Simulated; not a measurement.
A geometry optimisation was started from the structure below. H10Si5 (intended: SMILES [SiH2]1[SiH2][SiH2][SiH2][SiH2]1), unrefined distance-geometry conformer 2.

```xyz
15

Si     1.1838    -0.3035     1.3950
Si     1.2305     1.3647    -0.0722
Si    -0.4874     1.0342    -1.4644
Si    -1.7802    -0.3681    -0.2941
Si    -0.1939    -1.7766     0.4394
H      0.5515     0.1790     2.6228
H      2.5052    -0.8600     1.6581
H      1.0379     2.6781     0.5658
H      2.4917     1.3297    -0.8370
H     -1.1750     2.2751    -1.7984
H      0.0082     0.3052    -2.6291
H     -2.7738    -1.0359    -1.1169
H     -2.3441     0.3033     0.8807
H      0.4626    -2.3690    -0.7237
H     -0.7169    -2.7561     1.3741
```
Charge 0, spin multiplicity 1.

Method: PBE0/def2-TZVP, restricted.

After 9 energy evaluations the energy has fallen by 13.3 kcal/mol and the intended bonds are there. The end point (C2): very flat minimum (lowest mode 8 cm⁻¹; its symmetry is not resolved).

Final geometry:
Bonds (Å): Si1–Si2 2.358, Si1–Si5 2.347, Si1–H6 1.491, Si1–H7 1.489, Si2–Si3 2.357, Si2–H8 1.490, Si2–H9 1.489, Si3–Si4 2.346, Si3–H10 1.489, Si3–H11 1.491, Si4–Si5 2.344, Si4–H12 1.489, Si4–H13 1.491, Si5–H14 1.491, Si5–H15 1.489; angles (°): Si2–Si1–Si5 105.0, Si2–Si1–H6 108.8, Si2–Si1–H7 112.6, Si5–Si1–H6 108.7, Si5–Si1–H7 113.3, H6–Si1–H7 108.4, Si1–Si2–Si3 105.9, Si1–Si2–H8 110.3, Si1–Si2–H9 111.1, Si3–Si2–H8 110.9, Si3–Si2–H9 110.5, H8–Si2–H9 108.2, Si2–Si3–Si4 104.8, Si2–Si3–H10 112.7, Si2–Si3–H11 108.8, Si4–Si3–H10 113.5, Si4–Si3–H11 108.6, H10–Si3–H11 108.4, Si3–Si4–Si5 102.0, Si3–Si4–H12 113.6, Si3–Si4–H13 109.4, Si5–Si4–H12 114.2, Si5–Si4–H13 108.9, H12–Si4–H13 108.7, Si1–Si5–Si4 102.2, Si1–Si5–H14 109.3, Si1–Si5–H15 113.5, Si4–Si5–H14 108.8, Si4–Si5–H15 114.2, H14–Si5–H15 108.6.

Bonds are judged by distance (1.2 times the sum of covalent radii, 1.32 for bridging hydrogen, 1.5 where pieces are held stiffly; atoms across a flat four-ring of two O, N, S or halogen bridges, and doubly bridged s-block atoms, are not joined).
